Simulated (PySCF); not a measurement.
Several species in one continuum solvent.

Computed with PySCF at wB97X-D/pcSseg-2, non-relativistic, each on one gas-phase PBE0-D3(BJ)/def2-TZVP geometry that isn't relaxed in the solvent. The solvent is an IEF-PCM continuum (van der Waals radii × 1.2). The model holds no explicit solvent molecules, cavitation or dispersion.

Question: Order them by E(solvent) − E(gas) in chloroform (ε = 4.711), most negative first (kJ/mol).
A. `[C-]#[N+]C#CC#C`
B. `C#CC#CC#N`
C. `[O]=[V]([O-])([O-])[OH]`
D. `Cl[B-](Cl)(Cl)Cl`

Answer: C (-736.6), D (-161.9), B (-14.2), A (-9.9).

| SMILES | charge | ΔE (kJ/mol) | polarisation term (kJ/mol) | HOMO shift (eV) | dipole gas (D) | dipole solvent (D) | atoms |
| --- | --- | --- | --- | --- | --- | --- | --- |
| [O]=[V]([O-])([O-])[OH] | -2 | -736.6 | -739.9 | -7.65 | – | – | 6 |
| Cl[B-](Cl)(Cl)Cl | -1 | -161.9 | -162.5 | -3.41 | – | – | 5 |
| C#CC#CC#N | 0 | -14.2 | -16.8 | +0.10 | 4.66 | 5.90 | 7 |
| [C-]#[N+]C#CC#C | 0 | -9.9 | -11.1 | +0.09 | 3.11 | 3.80 | 7 |

The ions come first: each gains 161.9 kJ/mol or more, the neutral species gain 14.2 at most. The polarisation term is half the interaction of the solute with the induced surface charges. No dipole is given for ions, as it depends on the origin.

The pairwise dispersion term of wB97X-D wasn't added to the energies; at a given geometry it leaves orbitals and properties as they are.

Timing: 8 timed runs behind this (wB97X-D/pcSseg-2 NMR shielding; inputs of 5 to 7 atoms) needed 15 to 54 s of wall time each (median 25 s), on one thread of various Arm Neoverse and Intel Xeon processors. The hosts were shared with other jobs.
